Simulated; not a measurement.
`NC[SiH2]S[SiH3]` → `CS[SiH2][SiH2]N`  (isomerisation)

Gas-phase electronic energies from the program, PBE0-D4/def2-TZVP geometries. CCSD(T)/CBS adds triple-zeta CCSD(T) − MP2 to the extrapolated MP2 energy (def2 sets, frozen cores). DFT in def2-TZVPP. B3LYP here is the variant with VWN-RPA as its local correlation; programs differ in this. One conformer a species, not always the lowest.

| level | ΔE (kcal/mol) | difference from CCSD(T)/CBS |
| --- | --- | --- |
| PBE-D4 | -4.9 | -0.4 |
| r2SCAN-D4 | -4.6 | -0.1 |
| PBE0-D4 | -4.8 | -0.3 |
| B3LYP-D4 | -5.0 | -0.5 |
| ωB97X-V | -4.3 | 0.2 |
| ωB97M-V | -3.3 | 1.2 |
| B2PLYP | -4.4 | 0.1 |
| PBE | -4.8 | -0.3 |
| r2SCAN | -4.6 | -0.1 |
| PBE0 | -4.6 | -0.1 |
| B3LYP | -4.9 | -0.4 |
| HF/def2-TZVPP | -3.8 | 0.7 |
| MP2/def2-TZVPP | -3.2 | 1.3 |
| SCS-MP2/def2-TZVPP | -3.3 | 1.2 |
| CCSD/def2-TZVPP | -3.9 | 0.6 |
| CCSD(T)/def2-TZVPP | -3.9 | 0.6 |
| HF/def2-QZVPP | -3.9 | 0.6 |
| MP2/def2-QZVPP | -3.6 | 0.9 |
| SCS-MP2/def2-QZVPP | -3.7 | 0.8 |
| HF/CBS(def2) | -3.9 | 0.6 |
| MP2/CBS(def2) | -3.8 | 0.7 |
| CCSD/CBS(def2) | -4.6 | -0.1 |
| CCSD(T)/CBS | -4.5 | 0 |

Largest T1 diagnostic among the species: 0.011.

CCSD(T)/CBS has its own doubt, a few kJ/mol and more with outer-core shells, so smaller differences from it don't rank the levels.

Wall times of runs on species here (14 atoms): PBE0-D4/def2-TZVPP single point (2 runs), 1.9 to 2 s each; PBE-D4/def2-TZVPP single point (2 runs), 2.1 to 3.4 s each; MP2/def2-QZVPP single point (2 runs), 4.8 to 6.5 s each; PBE0-D4/def2-TZVP relaxation (2 runs), 42 to 92 s each. They ran on one NVIDIA H100 GPU, with 2 threads of AMD EPYC 7R13. The hosts and some GPUs were shared with other jobs. The program was a development build.
